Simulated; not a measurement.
`OC[NH][AlH2]` and `OC[NH][GeH3]` differ in one atom or group.

PBE0-D4/def2-TZVP geometries, multiplicity 1. Each molecule was computed in one conformer, which needn't be the lowest.

Scalar relativity is left out up to krypton.

| property | `OC[NH][AlH2]` |
| --- | --- |
| HOMO–LUMO gap (B3LYP/def2-TZVPP) / eV | 6.02 |
| LUMO energy (PBE/def2-TZVPP) / eV | -1.69 |
| HOMO energy (B3LYP/def2-TZVPP) / eV | -7.18 |
| size of the dipole moment (B3LYP/def2-TZVPP) / D | 0.84 |
| size of the dipole moment (PBE/def2-TZVPP) / D | 0.66 |
| HOMO–LUMO gap (PBE/def2-TZVPP) / eV | 4.35 |

(1) Give the same properties after the change, and the shifts. (An estimate is asked.)

Results:

(1) The calculation gave: 
```
                                        property  `OC[NH][GeH3]`  shift
           HOMO–LUMO gap (B3LYP/def2-TZVPP) / eV            7.40   1.38
               LUMO energy (PBE/def2-TZVPP) / eV           -0.12   1.57
             HOMO energy (B3LYP/def2-TZVPP) / eV           -6.97   0.21
size of the dipole moment (B3LYP/def2-TZVPP) / D            1.27   0.43
  size of the dipole moment (PBE/def2-TZVPP) / D            1.24   0.58
             HOMO–LUMO gap (PBE/def2-TZVPP) / eV            5.70   1.35
```

With PBE0 the HOMO rises by 0.20 eV and the LUMO rises by 1.67 eV, so the gap widens by about 1.47 eV. PBE moves the HOMO by 0.22 eV and ωB97M-V by 0.22 eV. Dipoles are sizes alone; their direction can turn.

B3LYP here is the variant with VWN-RPA as its local correlation; programs differ in this.

Positive LUMOs are unbound, so they and the gaps depend on the basis.

Wall times of runs on species here (10 to 11 atoms): PBE0-D4/def2-TZVPP single point (2 runs), 3 s each on 2 to 4 threads; B97M-V/def2-TZVPP single point, 9 s on 2 threads; wB97M-V/def2-TZVPP single point (2 runs), 11 to 12 s each on 2 to 4 threads; PBE0-D4/def2-TZVP relaxation (2 runs), 25 to 39 s each on 2 to 4 threads; PBE0-D4/def2-TZVP vibrational analysis, 2.1 min on 2 threads. They ran on AMD EPYC 7R32 or Arm Neoverse V1. The hosts were shared, so the times are rough. The program was a development build.
